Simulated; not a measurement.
The same path of CH3Cl2Ga + H2 (9 atoms, charge 0, multiplicity 1) was run twice with different band settings. Lost on the way: Ga1–Cl2, H8–H9. Made: Ga1–H8, Cl2–H9.

The calculation used RHF/def2-SVP.

Relaxed end points:

```xyz
9
Properties=species:S:1:pos:R:3
Ga 0.013 -0.441 0.023
Cl -0.059 -0.900 2.130
C 1.687 -0.079 -0.929
H 2.120 -1.023 -1.268
H 1.509 0.547 -1.803
H 2.407 0.408 -0.272
Cl -1.907 -0.477 -0.957
H -0.193 2.774 0.757
H -0.128 2.448 1.427
```

```xyz
9
Properties=species:S:1:pos:R:3
Ga 0.155 1.080 -0.464
Cl 0.144 0.217 2.549
C 1.740 0.052 -1.025
H 1.578 -1.019 -0.902
H 1.947 0.244 -2.081
H 2.624 0.345 -0.455
Cl -1.769 0.004 -0.549
H 0.010 2.606 -0.163
H -0.982 -0.274 2.197
```

Common settings: climbing image yes; spring 5.0 eV/Å²; optimiser quadratic models (default); start path through a guess of the saddle point; force threshold 0.05 eV/Å; iteration limit 60; end points relaxed.

| run | movable images |
| --- | --- |
| 1 | 9 |
| 2 | 1 |

**Question.** What does each run give, and how far can it be trusted?

**Answer.** Run 1: converged after 12 iterations, highest image 1.890 eV above the first end. Neighbouring images differ by up to 1.2 eV, so the band resolves the path poorly. A vibrational analysis at the climbing image gives one clearly imaginary mode, 1518i cm⁻¹: a first-order saddle point.
Run 2: converged after 19 iterations, highest image 1.889 eV above the first end. Neighbouring images differ by up to 1.9 eV, so the band resolves the path poorly. Another band between the same ends (9 images) ends at a top of the same energy, where a vibrational analysis finds 1 clearly imaginary mode. So few images can step over the top or miss a turn of the path.
The orbitals stay closed-shell, which can raise the energy where a bond breaks towards radicals; this wasn't checked here.

Cost: 5 timed runs behind this needed 10 s to 2 min of wall time each (median 45 s), on 2 threads of Intel Xeon 6975P-C (Granite Rapids). Launch command: `dft run input.yaml --threads 2 --pin off --max-ram 3072MiB --backend cpu --events-out ev --progress --plain --runs-dir out`. The hosts were shared with other jobs. The program was a development build.
